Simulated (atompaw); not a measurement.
**Plane-wave convergence, PAW (atompaw) potential for Mg (Z = 12)**

magnesium (Mg), PAW, made with atompaw 4.2.0.5 (PBE, scalar-relativistic). Core [He], reference 2s2 2p6 3s2 3p0. Waves: 2s (bound): rc 0.70 bohr; 3s (bound): rc 1.05 bohr; 2p (bound): rc 0.65 bohr; 3p (bound, empty): rc 1.10 bohr. Local part: bessel scheme, radius 0.95 bohr. Core correction: smooth core density matched at 0.90 bohr. Augmentation charge: sinc compensation charge, radius 0.85 bohr; PAW radius 1.10 bohr; waves and projectors: custom polynom vanderbiltortho.

The pseudo-atom Hamiltonian at the reference potential is diagonalised in spherical Bessel functions j_l(qr) that vanish at 20 bohr, with q² up to the cutoff. All-electron valence levels (Ry): 2s -5.8685, 3s -0.3458, 2p -3.4261, 3p -0.0977.

Task: How do the lowest levels (Ry) of each channel move with the cutoff, and are there ghosts?

Result:

```
cutoff (Ry)     s #1     s #2     p #1     p #2    p #3    d #1    f #1  Σ f·Δε (mRy)
          8  -4.1827  -0.2458  -0.0808   0.0494  0.1683  0.0530  0.1079       23642.9
         15  -5.1959  -0.3064  -0.0994   0.0448  0.1597  0.0530  0.1079       21383.7
         25  -5.7237  -0.3386  -0.1043   0.0438  0.1577  0.0530  0.1079       20234.2
         35  -5.8442  -0.3449  -0.1054   0.0435  0.1572  0.0530  0.1079       19974.3
         50  -5.8646  -0.3458  -1.2388  -0.0972  0.0449  0.0530  0.1079       13130.9
         70  -5.8652  -0.3458  -2.7482  -0.0977  0.0449  0.0530  0.1079        4073.7
        100  -5.8675  -0.3458  -3.3233  -0.0977  0.0449  0.0530  0.1079         618.5
        140  -5.8685  -0.3458  -3.4162  -0.0977  0.0449  0.0530  0.1079          59.0
        180  -5.8685  -0.3458  -3.4246  -0.0977  0.0448  0.0530  0.1079           8.7
        260  -5.8685  -0.3458  -3.4254  -0.0977  0.0448  0.0530  0.1079           3.8
        400  -5.8685  -0.3458  -3.4260  -0.0977  0.0448  0.0530  0.1079           0.0
```

Result: no extra level below or beside the all-electron valence levels (s, p, d, f tested); 10 mRy is reached at 180 Ry and 1 mRy at over 300 Ry.

Timing: the atompaw run behind this took 1.4 s of wall time on one thread (processor not recorded).
